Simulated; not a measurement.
```yaml
crystal:
  periodic: [false, false, false]
  atoms:
    - {symbol: Fe, position_ang: [-0.001894, -0.003274, -0.001367]}
    - {symbol: O, position_ang: [-0.003420, -0.042843, 1.624003]}
    - {symbol: O, position_ang: [1.523113, -0.013528, -0.564964]}
    - {symbol: O, position_ang: [-0.792140, 1.313665, -0.534826]}
    - {symbol: N, position_ang: [-0.725659, -1.254021, -0.522857]}
basis:
  gaussian: {orbitals: cc-pVTZ, final_grid: {core_spheres: 1, valence_spheres: 1, degree: 3}}
total_charge: -1
hamiltonian: {xc: {name: PBE}}
scf: {omitted_lower_state_checks: [starts]}
output: {forces: true}
```

```sh
$ dft run in.yaml --threads 4 --pin off --events-out ev --progress --plain --max-ram 3916MiB
```

Shortened log:

```
Functional definition: PBE
  name "PBE"
  cite "Perdew, Burke & Ernzerhof, Phys. Rev. Lett. 77, 3865 (1996) doi:10.1103/PhysRevLett.77.3865"
  parent pbe
  parameter kappa = 0.804
  parameter beta = 0.06672455060314922
  exchange = pbe_x(kappa = kappa, mu = beta*pi^2/3)
  correlation = pbe_c(beta = beta)
these checks for a lower state are left out or cut short: starts
1184 factors; their error is unknown
mean field evaluation 1: about -41911.4624 eV, gradient 2.8e2 eV
mean field evaluation 2: about -41117.8099 eV, gradient 9.1e2 eV
mean field evaluation 4: about -41671.4105 eV, gradient 4.3e2 eV
mean field evaluation 8: about -42008.1682 eV, gradient 1.4e1 eV
mean field evaluation 16: about -42280.5773 eV, gradient 1.2e0 eV
a density is far from that of the atoms, so the factors are made again for it
1539 factors; integrals over basis functions are off by at most 6.5e-4 eV
mean field evaluation 32: about -41566.5431 eV, gradient 7.8e2 eV
mean field -42434.00507268 eV, -1559.4209236192 hartree, gradient 2.6e-5 eV, S^2 0.000000; 0 other end points of the search recorded, 0 dependent functions left out
the calculation of the forces begins
reference -42434.00512878 eV, -1559.4209256808 hartree; 29, 29 occupied and 159, 159 virtual orbitals, 1539 factors
Total energy: -42434.00512878 eV, -1559.4209256808 hartree
Atom 0 at    -0.001894    -0.003274    -0.001367 Å, force     4.497203   -11.961031     2.976044 eV/Å
Atom 1 at    -0.003420    -0.042843     1.624003 Å, force    -1.275889     3.607895    -9.394192 eV/Å
Atom 2 at     1.523113    -0.013528    -0.564964 Å, force    -9.300679     3.453776     2.112924 eV/Å
Atom 3 at    -0.792140     1.313665    -0.534826 Å, force     3.453787     4.590883     2.470077 eV/Å
Atom 4 at    -0.725659    -1.254021    -0.522857 Å, force     2.625577     0.308477     1.835147 eV/Å
Dipole moment:     0.104912    -0.474478     0.066809 e Å
Checks for a lower state left out: starts
```

(1) Something in this input is off. What?

## Answers

(1) The integration grid is far too coarse. Self-consistency was reached. The result belongs to that input, not to the species as meant. The highest occupied level of an anion often lies above zero with these methods, and sets without diffuse functions describe the outer electron poorly. The restricted singlet is unstable towards broken spin symmetry in Hartree–Fock (as tested in another run); at RKS PBE/cc-pVTZ this wasn't settled.

Run time: the run behind this (5 atoms in its input) took 7 s of wall time on 4 threads of Arm Neoverse V2. The host was shared, so the time is rough. The program was a development build.
